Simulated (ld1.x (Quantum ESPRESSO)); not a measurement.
fermium (Fm) TM: all-electron and pseudo phase curves

- Element: Fm
- Generator: ld1.x (Quantum ESPRESSO) 7.5
- Type: norm-conserving Troullier–Martins (Kleinman–Bylander form)
- Functional: PBE
- Relativity: fully relativistic
- Frozen core: [Xe] 4f14 5d10
- Valence charge: 22
- Reference configuration: 5f11 6s2 6p6 6d0 7s0 7p0 (charge +3)
- Partial waves: 6s (bound): rc 1.95 bohr; 6p (bound): rc 1.85 bohr; 6d (bound, empty): rc 2.45 bohr; 5f (bound): rc 1.40 bohr
- Local potential: the f channel
- Core correction: none

Open shells are filled in proportion to 2j + 1 (rel_dist='average').

The phase is arctan(r·u′/u) with u = r·R(r), unwrapped; energies in Ry, scanned from -9 to 5 Ry. A pole is an energy at which the radial function vanishes at the test radius. The pseudo phase is shifted by a multiple of π to meet the all-electron one at the reference energy, and phase errors are pseudo minus all-electron; the curves can meet again beyond the range given. Levels narrower than the energy grid can be missing from the lists of poles.

```csv
channel,radius (bohr),reference energy (Ry),"poles, all-electron","poles, pseudo",unbroken range about the reference energy with phases within 0.05 rad,phase error 1 Ry above the reference energy (rad)
s,2.65,-6.54,"-6.49, 1.36","-6.49, 0.56",below -2.6,-0.001
p1/2,2.65,-4.79,"-4.65, 2.70","-4.65, 2.66",the whole range,+0.000
p3/2,2.65,-3.63,"-3.28, 4.25","-3.28, 3.86",below -0.2,-0.001
d3/2,2.65,-1.78,-0.71,"-3.38, -0.69",-3.3 to 2.0,+0.003
d5/2,2.65,-1.69,-0.48,"-4.54, -0.47",above -4.5,+0.001
f5/2,2.65,-2.62,"-2.56, 3.04","-2.47, 3.20",not even at the reference energy,-3.131
f7/2,2.65,-2.47,"-2.40, 3.14","-2.47, 3.20",not even at the reference energy,-0.007
```

A Bessel basis up to 400 Ry misses an occupied level by 0.04 Ry, so cutoffs and ghosts were not judged. The potential misses its own reference levels by up to 1.2 eV, so it is not fit for use.

Phases in the p3/2 channel:

```
E (Ry)  all-electron  pseudo
 -9.00         1.420   1.420
 -8.52         1.414   1.414
 -8.04         1.406   1.406
 -7.56         1.398   1.398
 -7.08         1.387   1.387
 -6.60         1.374   1.374
 -6.12         1.358   1.357
 -5.64         1.334   1.334
 -5.16         1.298   1.298
 -4.68         1.229   1.229
 -4.20         0.999   0.999
 -3.72        -1.046  -1.046
 -3.24        -1.587  -1.588
 -2.76        -1.700  -1.700
 -2.28        -1.766  -1.768
 -1.80        -1.830  -1.832
 -1.32        -1.910  -1.914
 -0.84        -2.035  -2.047
 -0.36        -2.284  -2.318
  0.12        -2.891  -2.998
  0.60        -3.791  -3.889
  1.08        -4.241  -4.290
  1.56        -4.431  -4.462
  2.04        -4.532  -4.555
  2.52        -4.594  -4.614
  3.00        -4.638  -4.656
  3.48        -4.671  -4.689
  3.96        -4.698  -4.718
  4.44        -4.721  -4.744
  4.92        -4.743  -4.771
```

The calculation behind this took 5.6 s on one thread (processor not recorded).
